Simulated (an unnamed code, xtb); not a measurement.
# Relative energy of two structures of C4H13BO

We compare X, `[BH3-][OH+]C(C)(C)C`, a singlet, with Y, a singlet given by its coordinates. Both are isolated molecules in the gas phase, relaxed with PBE0-D4/def2-SVP; the shapes shown needn't be the lowest conformers.

X (Å):

```xyz
19

C     0.2585    0.9521   -0.8755
C    -0.2770    1.0495    0.5395
C    -0.7283    1.4943   -1.8969
C     1.6236    1.6090   -1.0040
B    -0.6306   -1.6528   -0.8702
O     0.4788   -0.4739   -1.1363
H    -1.7051   -1.2252   -1.2714
H    -0.1749   -2.5510   -1.5628
H    -0.5900   -1.8739    0.3259
H     0.8076   -0.5908   -2.0364
H    -0.4048    2.1082    0.8063
H    -1.2461    0.5410    0.6276
H     0.4211    0.5873    1.2516
H    -0.3313    1.4024   -2.9210
H    -1.6802    0.9494   -1.8413
H    -0.9183    2.5608   -1.7077
H     1.5470    2.6877   -0.8058
H     2.0310    1.4879   -2.0212
H     2.3337    1.1706   -0.2883
```

Y (Å):

```xyz
19

C    -0.7508   -1.5243   -1.1470
C     0.1954    0.9250    0.8207
C    -1.0311    1.5852   -1.5245
C     1.6795    1.5440   -1.3726
B     0.2793    1.0217   -0.7779
O     0.3751   -0.6705   -1.2781
H    -0.4665   -2.5557   -1.4021
H    -1.0567   -1.4848   -0.0954
H    -1.5887   -1.1913   -1.7776
H     0.6823   -0.6465   -2.1937
H     0.2219    1.9484    1.2338
H     1.0464    0.3831    1.2664
H    -0.7370    0.4724    1.2018
H    -1.0914    2.6721   -1.3410
H    -1.9826    1.1633   -1.1567
H    -1.0086    1.4659   -2.6234
H     1.7840    2.6195   -1.1491
H     1.7593    1.4610   -2.4736
H     2.5567    1.0427   -0.9296
```

Close contacts (Å): C1–O6 1.42, C2–B5 1.60, C3–B5 1.61, C4–B5 1.61, B5–O6 1.77, C1–H7 1.10, C1–H8 1.10, C1–H9 1.10, C2–H11 1.10, C2–H12 1.10, C2–H13 1.10, C3–H14 1.10, C3–H15 1.10, C3–H16 1.11, C4–H17 1.10, C4–H18 1.11, C4–H19 1.10, O6–H10 0.97.

Task: Which of the two would you expect CCSD(T)/def2-SVP + ΔMP2/def2-TZVPP electronic energies to favour?

Result: Structure Y; the calculation gives E(Y) − E(X) = −13.8 kcal/mol.

How the difference moves with the method:

```csv
level,geometry,E(Y) − E(X) (kcal/mol),departure from the last row (kcal/mol),"job, with rough time for the two"
GFN2-xTB,GFN2-xTB,+21.3,+35.1,optimisation
HF/STO-3G,GFN2-xTB,−10.2,+3.6,"single point, 0.6 s"
r2SCAN-D4/def2-SVP,GFN2-xTB,−15.4,−1.6,"single point, 7.5 s"
PBE0-D4/def2-SVP,PBE0-D4/def2-SVP,−14.2,−0.4,"optimisation, 2.4 min"
HF/def2-SVP,PBE0-D4/def2-SVP,−14.8,−1.0,part of the CCSD(T) run
MP2/def2-SVP,PBE0-D4/def2-SVP,−12.5,+1.3,part of the CCSD(T) run
CCSD(T)/def2-SVP,PBE0-D4/def2-SVP,−12.0,+1.8,single point
CCSD(T)/def2-SVP + ΔMP2/def2-TZVPP,PBE0-D4/def2-SVP,−13.8,,"single point, 2.7 min"
```

GFN2-xTB puts the two in the other order. The largest departure from CCSD(T)/def2-SVP + ΔMP2/def2-TZVPP is that of GFN2-xTB, 35.1 kcal/mol. The last row adds to CCSD(T) the change of the MP2 difference between the two basis sets, here −1.8 kcal/mol.

With thermal terms from frequencies at re-optimised GFN2-xTB minima (ideal gas, soft modes damped towards free rotors, one conformer each, 298.15 K, 1 atm): on the last row, ΔE + ΔZPE = −12.7, ΔH = −12.0, ΔG = −13.6 kcal/mol.

The correlated steps freeze 6 core orbitals. Run with the unnamed code, xtb 6.7.1; the last row on 2 threads of Arm Neoverse V1 on a shared host.
